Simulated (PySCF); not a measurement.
A mixed set of molecules. Computed, not measured: TDDFT PBE0/def2-SVPD, vertical, gas phase, core orbitals frozen in the response (PySCF 2.14.0, density-fitted response routines). Geometries: PBE0-D3(BJ)/def2-SVP; one conformer of each isolated species. Triplets are in the Tamm–Dancoff approximation. Atoms past krypton carry core potentials; spin–orbit coupling is left out.

Question: Rank by computed S1–T1 gap, lowest first.
A. `c1cccc([Si]c2ccccc2)c1` [singlet]
B. `C=[N][GeH2][AsH2]`
C. `C[O][Zr]([OH])([OH])[O]C`
D. `[H]/N=[CH]\[GeH2][AsH2]`

Answer: C (0.11 eV), B (0.64 eV), D (0.83 eV), A (1.07 eV).

| SMILES | S1−T1 (eV) | S1 (eV) | T1 (eV) | S1 mainly | T1 mainly | f(S1) |
| --- | --- | --- | --- | --- | --- | --- |
| C[O][Zr]([OH])([OH])[O]C | 0.11 | 6.57 | 6.46 | H→L (94%) | H→L (52%) | 0.000 |
| C=[N][GeH2][AsH2] | 0.64 | 4.15 | 3.51 | H→L (93%) | H→L (87%) | 0.000 |
| [H]/N=[CH]\[GeH2][AsH2] | 0.83 | 4.28 | 3.44 | H→L (86%) | H→L (86%) | 0.013 |
| c1ccc([Si]c2ccccc2)cc1 | 1.07 | 2.31 | 1.24 | H→L (99%) | H→L (94%) | 0.023 |

H and L stand for HOMO and LUMO. Singlets come from full response and triplets from the Tamm–Dancoff approximation.

Cost: 4 timed runs behind this (TDDFT PBE0/def2-SVPD; inputs of 10 to 23 atoms) needed 57 s to 6.5 min of wall time each, on one thread of AMD EPYC or Arm Neoverse V1 (where recorded). Some hosts were shared, so the times are rough.
